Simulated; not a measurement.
Reactions of `C=[C]([AlH2])S`.

Calculated with an electronic-structure code (gas phase, PBE0-D4/def2-TZVP geometries, no zero-point term in ΔE). CCSD(T)/CBS is the MP2 limit (def2-TZVPP, def2-QZVPP) plus CCSD(T) − MP2 in def2-TZVPP, frozen cores. This one scheme is used for every species. def2 core potentials past Kr. For Ge, I outer-core shells are correlated without core-valence functions, which leaves a few kJ/mol of doubt a bond. Scalar relativity is left out up to krypton. One conformer a species, not always the lowest. Close contacts that the SMILES don't draw, and that count in the energies: Cl···Al 2.53 Å in `[AlH2][SiH2][SiH2]Cl`; S···Al 2.53 Å in `F[SiH]([AlH2])S`.

Problem. Order these by ΔE at CCSD(T)/CBS, lowest first. (Estimate.)
A. `C=[C]([AlH2])S` + `F[SiH](S)I` → `F[SiH]([AlH2])S` + `C=C(S)I`
B. `C=[C]([AlH2])S` + `[SiH3][SiH2]Cl` → `[AlH2][SiH2][SiH2]Cl` + `C=CS`
C. `C=[C]([AlH2])S` + `N[SiH2]F` → `F[SiH2][NH][AlH2]` + `C=CS`
D. `C=[C]([AlH2])S` + `C[SiH](Cl)[GeH3]` → `C[SiH]([AlH2])Cl` + `C=[C](S)[GeH3]`
E. `C=[C]([AlH2])S` + `C[SiH2]BN` → `C[SiH2]B[NH][AlH2]` + `C=CS`

Solution. C (-87.1 kJ/mol), E (-53.0 kJ/mol), B (-17.0 kJ/mol), D (+47.3 kJ/mol), A (+154.4 kJ/mol).

Largest T1 diagnostic: 0.013, for `F[SiH]([AlH2])S`.

Wall times of runs on species here (6 to 14 atoms): PBE0-D4/def2-TZVPP single point (14 runs), 0.75 to 5.5 s each on 2 to 4 threads; CCSD(T)/def2-QZVPP single point, 5.6 min on 4 threads. They ran on various Arm Neoverse and Intel Xeon processors (where recorded). Some hosts were shared with other jobs. The program was a development build.
